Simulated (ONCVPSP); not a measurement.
# Cf, ONCV: configuration errors across variants

ONCVPSP 4.0.1 input, shortened (lines: element, Z, core and valence counts, functional; n l f; lmax; l rc ep ncon nbas qcut; lloc lpopt rc5 dvloc0; l nproj debl; icmod fcfact rcfact), LDA (Perdew-Zunger), scalar-relativistic:

```
  Cf 98.00   14    4        3      upf
    1    0    2.00
    2    0    2.00
    2    1    6.00
    3    0    2.00
    3    1    6.00
    3    2   10.00
    4    0    2.00
    4    1    6.00
    4    2   10.00
    4    3   14.00
    5    0    2.00
    5    1    6.00
    5    2   10.00
    5    3    9.00
    6    0    2.00
    6    1    6.00
    6    2    1.00
    7    0    2.00
    2
    0    2.35    0.00    5    9    6.70
    1    2.10    0.00    4    7    6.60
    2    3.10    0.00    4    9    6.10
    4    3    1.60    0.00
    0    2    1.20
    1    3    1.10
    2    2    1.00
    0    0.00    0.00
```

All-electron excitation energies from the reference (eV): (1) 6s2 6p6 6d1 7s1 7.616; (2) 6s2 6p6 6d1 7s0 21.147; (3) 6s2 6p6 6d1 7s1.5 3.106.

3 further variants failed, have other tests or too few solved ones, and are left out.

Errors AE − PS in meV (a dash: test not solved or not reliable):

```tsv
change	(1)	(2)	(3)	bound ghosts	GHOST(+) flags above zero
base	-1.4	+11	-1.3	none	s
all radii scaled by about 0.91 (s 2.14, p 1.90, d 2.82 bohr); local potential polynomial inside 1.46 bohr (lpopt 3, dvloc0 0 Ha)	-1.3	+12	-1.2	none	s, p
all radii scaled by about 0.97 (s 2.28, p 2.04, d 3.00 bohr); local potential polynomial inside 1.56 bohr (lpopt 3, dvloc0 0 Ha)	-1.4	+11	-1.2	none	s, p
all radii scaled by about 1.03 (s 2.42, p 2.16, d 3.20 bohr); local potential polynomial inside 1.66 bohr (lpopt 3, dvloc0 0 Ha)	-1.4	+11	-1.2	none	s
all radii scaled by about 1.14 (s 2.68, p 2.40, d 3.54 bohr); local potential polynomial inside 1.82 bohr (lpopt 3, dvloc0 0 Ha)	-1.8	+8.7	-1.3	none	none
all radii scaled by about 1.21 (s 2.86, p 2.54, d 3.76 bohr); local potential polynomial inside 1.94 bohr (lpopt 3, dvloc0 0 Ha)	-2.6	+4.0	-1.5	none	s
all radii scaled by about 1.33 (s 3.12, p 2.78, d 4.12 bohr); local potential polynomial inside 2.12 bohr (lpopt 3, dvloc0 0 Ha)	-1.2	+13	-1.2	none	none
```

Q: Give the same row for: all radii scaled by about 1.06 (s 2.50, p 2.24, d 3.30 bohr); local potential polynomial inside 1.70 bohr (lpopt 3, dvloc0 0 Ha).

A: -1.5, +10, -1.2; bound ghosts: none; GHOST(+) flags above zero: none.

Cost: 8 timed runs behind this took 5 to 5.8 s of wall time each (median 5.1 s), on one thread (processor not recorded).
